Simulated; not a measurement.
All-electron atom: the plutonium ion Pu42+ in [Kr] 4d10 4f6.

All-electron calculation, scalar-relativistic Kohn-Sham, SCAN, spin-polarised, spherical densities, finite nucleus; open shells are filled with parallel spins first (spin-orbit coupling, left out, can overturn this in heavy ions); meta-GGA in the generalised Kohn-Sham scheme; Fermi nuclear charge, rms radius 5.8948 fm. Program: a radial shooting solver on a logarithmic mesh with Libxc functionals.

Energy parts (eV):
| part | energy |
|---|---|
| total | -775663.05 |
| kinetic | 924190.41 |
| electron-nucleus | -1879737.58 |
| Hartree | 191380.21 |
| exchange-correlation | -11496.09 |

Orbitals (lengths in bohr, moments of r in powers of bohr; r(max) is where P^2 peaks; r(90%) holds 90 % of the orbital's charge):
orbital  occ.  eigenvalue (eV)       <r^4>    r(max)  r(90%)      <r>
1s down     1        -124031.5   1.748e-07  0.007815  0.0245  0.01322
1s up       1        -124031.5   1.748e-07  0.007815  0.0245  0.01322
2s up       1        -24813.19  0.00002363   0.04669  0.0867  0.05546
2s down     1        -24812.46  0.00002363   0.04669  0.0867  0.05545
2p up       3        -20767.33  0.00002198   0.04015  0.0851  0.05198
2p down     3        -20766.68  0.00002197   0.04015  0.0851  0.05197
3s up       1        -7584.036   0.0008170    0.1321   0.209   0.1426
3s down     1        -7573.465   0.0008132    0.1320   0.209   0.1424
3p up       3        -6459.160   0.0009830    0.1353   0.220   0.1471
3p down     3        -6447.119   0.0009778    0.1351   0.220   0.1469
3d up       5        -5517.246   0.0007562    0.1108   0.207   0.1339
3d down     5        -5507.195   0.0007506    0.1107   0.206   0.1337
4s up       1        -3096.138     0.01400    0.2885   0.423   0.2979
4s down     1        -3078.687     0.01412    0.2887   0.424   0.2985
4p up       3        -2706.679     0.01829    0.3064   0.453   0.3166
4p down     3        -2690.560     0.01846    0.3067   0.455   0.3174
4d up       5        -2336.904     0.02027    0.3049   0.468   0.3201
4d down     5        -2320.245     0.02052    0.3054   0.469   0.3211
4f up       6        -1978.026     0.01672    0.2553   0.449   0.2997

The highest occupied level is 4f up at -1978.0 eV. For comparison, the ionisation energy in NIST's Atomic Spectra Database is 1990 eV (theoretical). In exact Kohn-Sham theory the highest level is minus the ionisation energy; the functional's error, spin-orbit coupling or QED terms that a run lacks, the filling of open shells and the uncertainty of a tabulated value can all part the two. The density falls to 0.001 e/bohr^3 at r = 0.95 bohr. The spin density at the nucleus is -160.6 e/bohr^3 (1s -0.1, 2s -48.7, 3s -391.7, 4s 279.8). Summed over all electrons, <r^2> = 3.105 bohr^2, which gives a Langevin (diamagnetic) susceptibility term of -2.46 x 10^-6 cm^3/mol.

Empty levels of this run are not shown, since the potential may be unsettled where no density lies.

Run time: the calculation behind this took 0.21 s of wall time on one thread (processor not recorded).
